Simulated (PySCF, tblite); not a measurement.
Isomers of C3H10NPSi. Method: GFN2-xTB as coded in tblite; computed harmonic values from a numerical Hessian at the method's own geometry, unscaled. The method is semi-empirical: single wavenumbers can be off by several per cent or more. Modes of hydrogen on phosphorus and silicon can be 10 to 20 % off. One conformer each.

Electronic energies: PBE0/pcSseg-1 single points on the GFN2-xTB geometries (PySCF, gas phase).

```
                  SMILES  electronic energy, lowest = 0 (kJ/mol)
          C=CN(C)[SiH2]P                                     0.0
C[P@@]1(=N)C[C@H]1[SiH3]                                   127.0
        CP1(=N[SiH3])CC1                                    49.6
   [H]/P=C(/[SiH3])N(C)C                                    85.7
```

Q: How do GFN2-xTB zero-point energies change the relative energies?

A: 
```csv
SMILES,ZPE (kJ/mol),of it from modes above 1550 cm⁻¹,electronic (kJ/mol),"with ZPE, lowest = 0 (kJ/mol)",lowest mode (cm⁻¹),rings
C=CN(C)[SiH2]P,313.8,173.5,0.0,0.0,40,0
CP1(=N[SiH3])CC1,310.6,166.7,49.6,46.4,56,1
[H]/P=C(/[SiH3])N(C)C,312.8,160.3,85.7,84.7,50,0
C[P@@]1(=N)C[C@H]1[SiH3],308.7,169.1,127.0,121.9,40,1
```

The zero-point energies span 5.1 kJ/mol, from `C[P@@]1(=N)C[C@H]1[SiH3]` to `C=CN(C)[SiH2]P`. The order is unchanged.

Q: And how do the electronic energies of GFN2-xTB itself compare?

A: `C=CN(C)[SiH2]P` 0.0; `CP1(=N[SiH3])CC1` 64.7; `[H]/P=C(/[SiH3])N(C)C` 93.8; `C[P@@]1(=N)C[C@H]1[SiH3]` 147.9 kJ/mol, lowest = 0. Against the energies above, taken from the same isomer `C=CN(C)[SiH2]P`, the largest difference is 20.9 kJ/mol.

Q: What do entropy and thermal enthalpy add at 298.15 K and 1 bar (rigid rotor, harmonic oscillator, one conformer each)?

A: 
```csv
SMILES,point group,symmetry number,S (J/(mol K)),H − H(0) (kJ/mol),ZPE + H − H(0) − TS (kJ/mol)
C=CN(C)[SiH2]P,C1,1,397.2,27.37,222.7
[H]/P=C(/[SiH3])N(C)C,C1,1,397.4,27.59,221.8
C[P@@]1(=N)C[C@H]1[SiH3],C1,1,396.1,27.68,218.3
```

Not tabulated: `CP1(=N[SiH3])CC1` (point group not settled).

Wall-clock times with 16 atoms in the input, where recorded: PBE0/pcSseg-1 NMR shielding in PySCF (4 runs), 21 to 62 s each. They ran on one thread of various Arm Neoverse processors (where recorded). Some hosts were shared with other jobs.
